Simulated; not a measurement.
`[CH3][GeH]1[CH2][O][AlH]1`. Total charge 0; spin multiplicity 1.

```csv
atom,x (Å),y (Å),z (Å)
C1,-0.231,-1.978,-0.361
Ge2,0.677,-0.306,0.114
C3,-0.505,1.073,1.007
O4,-0.457,2.197,0.122
Al5,0.572,1.761,-1.189
H6,-0.451,-2.553,0.540
H7,-1.166,-1.768,-0.883
H8,0.403,-2.582,-1.010
H9,1.928,-0.648,0.955
H10,-0.138,1.358,1.997
H11,-1.536,0.719,1.109
H12,0.904,2.727,-2.401
```

(1) List the harmonic frequencies (cm⁻¹, unscaled) at PBE0-D4/def2-TZVP. (Best estimate.)

(2) Is this a minimum?

(3) Give the ideal-gas thermochemistry at 298.15 K and 1 bar (rigid rotor, harmonic oscillator; point group C1, symmetry number 1).

Answers

(1) The calculation gave: 86, 127, 140, 202, 326, 338, 425, 546, 571, 592, 615, 617, 758, 786, 820, 862, 1016, 1211, 1238, 1257, 1454, 1456, 1476, 1924, 2096, 3035, 3061, 3090, 3151, 3157.

(2) Yes, all 30 modes are real.

(3) Zero-point energy 217.9 kJ/mol; H(298) − E = 240.8 kJ/mol; entropy 363.4 J/(mol·K), of which translation 171.1, rotation 115.1, vibration 77.3; G(298) − E = 132.5 kJ/mol. Modes under 100 cm⁻¹ are hindered rotations or soft bends, so the harmonic entropy is rough.

Wall times of runs on this molecule (12 atoms): PBE0-D4/def2-TZVP relaxation, 37 s; PBE0-D4/def2-TZVP vibrational analysis, 4.7 min. They ran on 4 threads of Arm Neoverse V2. The hosts were shared, so the times are rough. The program was a development build.
